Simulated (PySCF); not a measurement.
AlCl, triplet, at a GFN2-xTB geometry (such geometries of metal compounds can be far from the true shape) (the spin is typed, not shown lowest); B3LYP/aug-cc-pVDZ, IEF-PCM(water) (PySCF).

This input is right and runs as meant.

PySCF was given this input:
```python
from pyscf import gto, scf, dft, solvent

mol = gto.M(
    atom='''
Al   -0.00000000   -0.00000000   -1.17194425
Cl    0.00000000    0.00000000    0.89619266
''',
    basis='aug-cc-pvdz',
    spin=2,
    verbose=4,
)

mf = dft.UKS(mol)
mf.xc = 'b3lyp'
mf = mf.PCM()
mf.with_solvent.method = 'IEF-PCM'
mf.with_solvent.eps = 78.3553
mf.kernel()
```

It converges to -702.61897 Eh.

Edit:
```diff
 mf.with_solvent.method = 'IEF-PCM'
-mf.with_solvent.eps = 78.3553
+mf.with_solvent.eps = 'water'
 mf.kernel()
```

What happens when this is run?

Eps was given the solvent's name. The program stops before any SCF cycle: `TypeError: unsupported operand type(s) for -: 'str' and 'float'`.

Edit:
```diff
 mf.xc = 'b3lyp'
-mf = mf.PCM()
-mf.with_solvent.method = 'IEF-PCM'
-mf.with_solvent.eps = 78.3553
+mf.PCM()
 mf.kernel()
```

What happens when this is run?

mf.PCM() returns a new object, which wasn't kept. The run ends without an error, but with the wrong result: -702.61186 Eh against -702.61897 Eh for the correct input (4.47 kcal/mol).

Edit:
```diff
 mf = mf.PCM()
-mf.with_solvent.method = 'IEF-PCM'
+mf.with_solvent.method = 'IEFPCM-SMD'
 mf.with_solvent.eps = 78.3553
```

What does the program do after this edit?

The model's name is misspelt. The program stops before any SCF cycle: `RuntimeError: Unknown implicit solvent model: IEFPCM-SMD`.
